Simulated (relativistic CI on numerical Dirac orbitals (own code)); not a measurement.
## At⁶⁴⁺: sensitivity of the levels to the model

Base calculation: Dirac-Coulomb-Breit CI, KLI orbitals optimised for each configuration, QED by a radiative potential, unscaled Slater integrals.

Configurations in the expansion (outside the closed core [Ne]): 3s2.3p6.3d3, 3s2.3p5.3d4, 3s.3p6.3d4, 3s2.3p6.3d2.4s, 3s2.3p6.3d2.4p, 3s2.3p6.3d2.4d, 3s2.3p5.3d3.4s, 3s2.3p6.3d2.4f, 3s2.3p5.3d3.4p, 3s.3p6.3d3.4s, 3s2.3p6.3d.4s.4p, 3p6.3d5, 3p5.3d6, 3p5.3d5.4s, 3s2.3p6.3d.4s2, 3s2.3p6.4s2.4p, 3s2.3p6.4s2.4d, 3p6.3d4.4s, 3p5.3d4.4s2. Double excitations out of closed p, d and f shells are left out; levels of such configurations are missing from the list, as are those of other unlisted configurations, and high levels can miss mixing partners. These lack a partner that the ground configuration has and come out too high: 3s2.3p5.3d3.4p.

Variants: (1) P86 correlation estimate; (2) Breit term removed; (3) QED terms removed. Shifts of the energy above 3s2.3p6.3d3 2D_3/2, in eV, for the lowest level and the first level of each name with at least 55 % of one term (blank where a level changes its place among those of its configuration and J or its character, or is not in the variant):

```json
{"Level": "3s2.3p6.3d3 2D_3/2", "Base": "0.000", "Δ(1)": "0.000", "Δ(2)": "0.000", "Δ(3)": "0.000"}
{"Level": "3s2.3p6.3d3 4F_5/2", "Base": "131.433", "Δ(1)": "0.000", "Δ(2)": "+3.264", "Δ(3)": "-0.346"}
{"Level": "3s2.3p6.3d3 4P_1/2", "Base": "145.642", "Δ(1)": "0.000", "Δ(2)": "+3.168", "Δ(3)": "-0.343"}
{"Level": "3s2.3p6.3d3 4F_7/2", "Base": "273.147", "Δ(1)": "0.000", "Δ(2)": "+6.811", "Δ(3)": "-0.690"}
{"Level": "3s2.3p6.3d3 2P_1/2", "Base": "289.697", "Δ(1)": "0.000", "Δ(2)": "+5.991", "Δ(3)": "-0.689"}
{"Level": "3s2.3p6.3d3 2H_11/2", "Base": "289.737", "Δ(1)": "0.000", "Δ(2)": "+9.636", "Δ(3)": "-0.693"}
{"Level": "3s2.3p6.3d3 2F_7/2", "Base": "301.903", "Δ(1)": "0.000", "Δ(2)": "+7.593", "Δ(3)": "-0.688"}
{"Level": "3s2.3p5.3d4 2I°_13/2", "Base": "634.362", "Δ(1)": "+0.456", "Δ(2)": "+12.996", "Δ(3)": "+0.843"}
{"Level": "3s2.3p5.3d4 2H°_11/2", "Base": "637.865", "Δ(1)": "+0.456", "Δ(2)": "+11.673", "Δ(3)": "+0.844"}
```

At this charge energies of transitions that change n are usually good to better than 1 %, and those within a shell (Δn = 0) to a few per cent.

Ionisation energy from the two ground configurations alone: base 7229.94 eV; P86 correlation estimate 7231.93 eV; Breit term removed 7238.18 eV. The NIST ASD value (theoretical) is 7230 eV.

LS names give the leading component of a level, which can be under half, so a name can repeat, a term be missing and a line seem to break the LS rules.

Timing: 4 timed runs behind this took 1.4 to 1.8 s of wall time each, on one thread of Intel Xeon Platinum 8375C (Ice Lake). The hosts were shared with other jobs.
